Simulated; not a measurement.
Ionisation ladder of uranium, from U66+ to U87+. Each ion is in the ground configuration listed by NIST, and IE = E(next ion) - E(this ion). Method: Dirac Kohn-Sham, exchange-only PBE, spin-unpolarised, spherical densities, finite nucleus; open shells fill j = l - 1/2 first; Fermi nuclear charge, rms radius 5.8571 fm; computed with a radial shooting solver on a logarithmic mesh with Libxc functionals.

species,configuration,E (hartree),"IE, Delta-SCF (eV)",-e(HOMO) (eV),HOMO,<r> HOMO (bohr),"IE, NIST (eV)",kind,error (eV)
U66+,[Ar] 3d8,-23865.5077,7737.1,7650.6,3d5/2,0.134,7730,theory,+7.1
U67+,[Ar] 3d7,-23581.1745,7911.0,7823.8,3d5/2,0.133,7910,theory,+1.0
U68+,[Ar] 3d6,-23290.4520,8086.2,7998.4,3d5/2,0.132,8090,theory,-3.8
U69+,[Ar] 3d5,-22993.2892,8262.8,8174.3,3d5/2,0.132,8260,theory,+2.8
U70+,[Ar] 3d4,-22689.6364,8654.7,8562.4,3d3/2,0.126,8650,theory,+4.7
U71+,[Ar] 3d3,-22371.5823,8840.3,8747.3,3d3/2,0.125,8830,theory,+10.3
U72+,[Ar] 3d2,-22046.7083,9027.2,8933.5,3d3/2,0.125,9030,theory,-2.8
U73+,[Ar] 3d1,-21714.9647,9215.4,9121.1,3d3/2,0.124,9210,theory,+5.4
U74+,[Ar],-21376.3036,9731.8,9651.4,3p3/2,0.145,9720,theory,+11.8
U75+,[Ne] 3s2 3p5,-21018.6675,9892.8,9812.2,3p3/2,0.144,9870,theory,+22.8
U76+,[Ne] 3s2 3p4,-20655.1124,10054.2,9973.5,3p3/2,0.144,10040,theory,+14.2
U77+,[Ne] 3s2 3p3,-20285.6271,10215.7,10135.0,3p3/2,0.143,10200,theory,+15.7
U78+,[Ne] 3s2 3p2,-19910.2071,11454.9,11364.3,3p1/2,0.128,11410,theory,+44.9
U79+,[Ne] 3s2 3p1,-19489.2462,11636.1,11545.6,3p1/2,0.127,11600,theory,+36.1
U80+,[Ne] 3s2,-19061.6271,12032.3,11949.5,3s1/2,0.136,11990,theory,+42.3
U81+,[Ne] 3s1,-18619.4497,12198.2,12115.0,3s1/2,0.136,12160,theory,+38.2
U82+,[Ne],-18171.1735,25318,25103,2p3/2,0.0549,25260,theory,+57.8
U83+,[He] 2s2 2p5,-17240.7625,25748,25532,2p3/2,0.0546,25680,theory,+67.7
U84+,[He] 2s2 2p4,-16294.5521,26179,25963,2p3/2,0.0543,26150,theory,+29.0
U85+,[He] 2s2 2p3,-15332.4924,26611,26395,2p3/2,0.0541,26590,theory,+21.1
U86+,[He] 2s2 2p2,-14354.5543,31210,30945,2p1/2,0.0443,31060,theory,+149.8
U87+,[He] 2s2 2p1,-13207.6141,31740,31475,2p1/2,0.0440,31640,theory,+100.2

Reference values: NIST Atomic Spectra Database (exp. = measured, semi-emp. = semi-empirical, theory = theoretical value adopted there). The ionisation energy per charge of the ion left behind rises most, in proportion, at U82+ ([Ne]), from 148.76 to 305.03 eV. Spin polarisation and multiplet splitting are left out, so open shells lie too high by an amount that depends on their filling.

Beside tabulated values, note that spin-unpolarised runs miss the spin-polarisation part of the exchange energy of open shells.

Cost: 23 timed runs behind this needed 0.02 to 0.07 s of wall time each (median 0.05 s), on one thread (processor not recorded).
